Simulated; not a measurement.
Consider the formal exchange of groups at a C–N bond: `C[NH][Al]([Cl])[Cl]` + `C[N](C)[InH][Br]` → `C[N](C)[In]([CH3])[Br]` + `[NH2][Al]([Cl])[Cl]`.

Calculated with an electronic-structure code (gas phase, PBE0-D4/def2-TZVP geometries, no zero-point term in ΔE). CCSD(T)/CBS is the MP2 limit (def2-TZVPP, def2-QZVPP) plus CCSD(T) − MP2 in def2-TZVPP, frozen cores. DFT in def2-TZVPP. Elements past krypton have def2 core potentials. For Br, In outer-core shells are correlated without core-valence functions, which leaves a few kJ/mol of doubt a bond. Scalar relativity is left out up to krypton. One conformer a species, not always the lowest.

```json
{"level": "B97M-V", "ΔE (kcal/mol)": "-14.6", "difference from CCSD(T)/CBS": "3.6"}
{"level": "PBE0-D4", "ΔE (kcal/mol)": "-16.0", "difference from CCSD(T)/CBS": "2.2"}
{"level": "PBE-QIDH", "ΔE (kcal/mol)": "-17.1", "difference from CCSD(T)/CBS": "1.1"}
{"level": "PBE0", "ΔE (kcal/mol)": "-16.0", "difference from CCSD(T)/CBS": "2.2"}
{"level": "r2SCANh", "ΔE (kcal/mol)": "-16.6", "difference from CCSD(T)/CBS": "1.6"}
{"level": "r2SCAN0", "ΔE (kcal/mol)": "-16.6", "difference from CCSD(T)/CBS": "1.6"}
{"level": "BHLYP", "ΔE (kcal/mol)": "-15.7", "difference from CCSD(T)/CBS": "2.5"}
{"level": "LC-ωPBE", "ΔE (kcal/mol)": "-15.9", "difference from CCSD(T)/CBS": "2.3"}
{"level": "MP2/def2-SVP", "ΔE (kcal/mol)": "-14.2", "difference from CCSD(T)/CBS": "4.0"}
{"level": "MP2/def2-QZVPP", "ΔE (kcal/mol)": "-19.8", "difference from CCSD(T)/CBS": "-1.6"}
{"level": "CCSD(T)/CBS", "ΔE (kcal/mol)": "-18.2", "difference from CCSD(T)/CBS": "0"}
```

Largest T1 diagnostic among the species: 0.014.

Leaving LDA and LC-ωPBE aside and taking each functional with its dispersion term where it has one, the values, not all of them listed here, spread over 2.5 kcal/mol, from B2PLYP to B97M-V. LDA lies +1.9 kcal/mol from PBE without D4. In def2-TZVPP, CCSD(T) changes the Hartree–Fock value by −2.9 kcal/mol (the triples alone add −0.3 kcal/mol) and MP2 changes it by −4.8 kcal/mol. At CCSD(T), def2-SVP lies +5.7 kcal/mol from the extrapolated value and def2-TZVPP +0.8 kcal/mol.

CCSD(T)/CBS has its own doubt, a few kJ/mol and more with outer-core shells, so smaller differences from it don't rank the levels.

Wall times of runs on species here (6 to 15 atoms): CCSD(T)/def2-SVP single point (4 runs), 1.2 to 5.5 s each on 2 to 4 threads, plus one NVIDIA H100 GPU for 2 of the runs; LC-wPBE/def2-TZVPP single point (3 runs), 2.1 to 3.8 s each on 2 to 4 threads, plus one NVIDIA H100 GPU for 2 of the runs; CCSD(T)/def2-TZVPP single point (4 runs), 11 to 89 s each on 2 to 4 threads, plus one NVIDIA H100 GPU for 2 of the runs; PBE0-D4/def2-TZVP vibrational analysis (3 runs), 55 s to 1.8 min each on 2 to 4 threads, plus one NVIDIA H100 GPU for one of the runs. They ran on AMD EPYC 7R13 or Arm Neoverse V2 (where recorded). Some hosts and some GPUs were shared with other jobs. The program was a development build.
